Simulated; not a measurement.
The numbers below are computed, except where a source is named.
Ts, configuration [Rn] 5f14 6d10 7s2 7p5 (a chosen configuration; the ground configuration is not known). Code: a radial shooting solver on a logarithmic mesh with Libxc functionals. Model: Dirac Kohn-Sham, PBE, spin-unpolarised, spherical densities, point nucleus; open shells are shared between the two j in proportion to 2j + 1.

Normalised radial functions P(r) = r R(r) (large component), r in bohr:

r,7p1/2
0.001122,0.0282
0.001546,0.0344
0.002129,0.0423
0.002955,0.0526
0.00407,0.0649
0.005604,0.0792
0.007718,0.0943
0.01063,0.1064
0.01464,0.1079
0.02016,0.0873
0.02776,0.0334
0.03823,-0.0518
0.05264,-0.1316
0.07308,-0.1288
0.1006,0.0079
0.1386,0.1768
0.1909,0.1390
0.2628,-0.1425
0.362,-0.2595
0.4985,0.0793
0.6865,0.4023
0.9453,0.1409
1.302,-0.4621
1.793,-0.7852
2.489,-0.6528
3.427,-0.3447
4.72,-0.1164
6.5,-0.0233
8.951,-0.0023

7p1/2: eigenvalue -12.577 eV, 5 radial nodes at r = 0.0318, 0.0993, 0.227, 0.472, 1.02 bohr, <r> = 2.20 bohr, 90 % of the charge inside 3.22 bohr.

Cost: the run behind this took 0.23 s of wall time on one thread (processor not recorded).
